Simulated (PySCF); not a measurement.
A side-by-side comparison of computed properties.

First species: C₉H₈.
SMILES: `C#C/C(C)=C\C#CC=C`

Second species: C6H5F3O.
Geometry (GFN2-xTB, Å), atoms numbered from 1 in this order:
```
atom  x, y, z in Å
C1     1.4241   -2.1978   -0.1677
C2     1.1174   -1.0527   -0.3279
C3     0.7129    0.3308   -0.4949
C4    -0.7052    0.3839   -1.1205
C5    -1.8019   -0.1347   -0.2473
O6    -0.8520    0.8042   -2.2318
C7     0.7811    1.0562    0.8477
F8     0.2211    2.2745    0.7846
F9     0.1595    0.4056    1.8409
F10    2.0470    1.2369    1.2446
H11    1.7103   -3.1991   -0.0417
H12    1.4052    0.8433   -1.1750
H13   -1.4931   -1.0422    0.2663
H14   -2.0388    0.6154    0.5075
H15   -2.6921   -0.3164   -0.8434
```

Levels: PBE0/def2-SVPD for dipole moment, HOMO energy, LUMO energy, HOMO–LUMO gap, static isotropic polarisability and electronic spatial extent ⟨r²⟩ about the centre of nuclear charge; TDDFT PBE0/def2-SVPD for lowest singlet excitation; TDA PBE0/def2-SVPD for lowest triplet excitation (Tamm–Dancoff); GFN2-xTB for rotational constant A and rotational constant C. Geometries: GFN2-xTB. Each species is one conformer at its optimised geometry, gas phase, non-relativistic unless stated; the electronic structure was computed with PySCF and density fitting.

Dipoles, sizes and rotational constants follow the conformer. The torsions of the flexible species, by atom-mapped SMILES:
- `[CH:1]#[C:2][C@@H:3]([C:4]([CH3:5])=[O:6])[C:7]([F:8])([F:9])[F:10]`: C2–C3–C4–C5 67°, C2–C3–C7–F8 -170°

Values for the first species:

| Item | Value |
| --- | --- |
| Dipole moment | 0.36 D |
| HOMO energy | -6.22 eV |
| LUMO energy | -1.79 eV |
| HOMO–LUMO gap | 4.43 eV |
| Lowest singlet excitation | 4.07 eV |
| Lowest triplet excitation (Tamm–Dancoff) | 2.35 eV |
| Static isotropic polarisability | 127.4 au |
| Electronic spatial extent ⟨r²⟩ about the centre of nuclear charge | 1795 bohr² |
| Rotational constant A | 3.747 GHz |
| Rotational constant C | 0.614 GHz |

Q: Estimate the same properties for the second species, and the change in each.

A: 
```json
{"property": "dipole moment", "first": "0.36 D", "second": "2.24 D", "second less first": "+1.88 D"}
{"property": "HOMO energy", "first": "-6.22 eV", "second": "-7.91 eV", "second less first": "-1.69 eV"}
{"property": "LUMO energy", "first": "-1.79 eV", "second": "-1.35 eV", "second less first": "+0.44 eV"}
{"property": "HOMO–LUMO gap", "first": "4.43 eV", "second": "6.56 eV", "second less first": "+2.13 eV"}
{"property": "lowest singlet excitation", "first": "4.07 eV", "second": "4.41 eV", "second less first": "+0.34 eV"}
{"property": "lowest triplet excitation (Tamm–Dancoff)", "first": "2.35 eV", "second": "3.79 eV", "second less first": "+1.44 eV"}
{"property": "static isotropic polarisability", "first": "127.4 au", "second": "73.1 au", "second less first": "-54.3 au"}
{"property": "electronic spatial extent ⟨r²⟩ about the centre of nuclear charge", "first": "1795 bohr²", "second": "1285 bohr²", "second less first": "-510 bohr²"}
{"property": "rotational constant A", "first": "3.747 GHz", "second": "1.608 GHz", "second less first": "-2.139 GHz"}
{"property": "rotational constant C", "first": "0.614 GHz", "second": "0.956 GHz", "second less first": "+0.342 GHz"}
```

On the first: The principal polarisabilities are 63.7, 110.5 and 208.0 au; their mean is the isotropic value. The 6 singlets span 4.07 to 5.82 eV, and their oscillator strengths add up to 0.80.

On the second: No computed singlet falls in the visible range (750 to 380 nm, 1.65 to 3.26 eV); S1 lies 1.15 eV above its blue end. The 6 singlets span 4.41 to 7.33 eV, and their oscillator strengths add up to 0.04.

Time and hardware: of two timed runs behind this (TDDFT PBE0/def2-SVPD; inputs of 15 to 17 atoms), the shorter took 89 s of wall time and the longer 2 min, on one thread of Arm Neoverse N1 or Intel Xeon at 2.5 GHz. The hosts were shared with other jobs, which can slow a run.
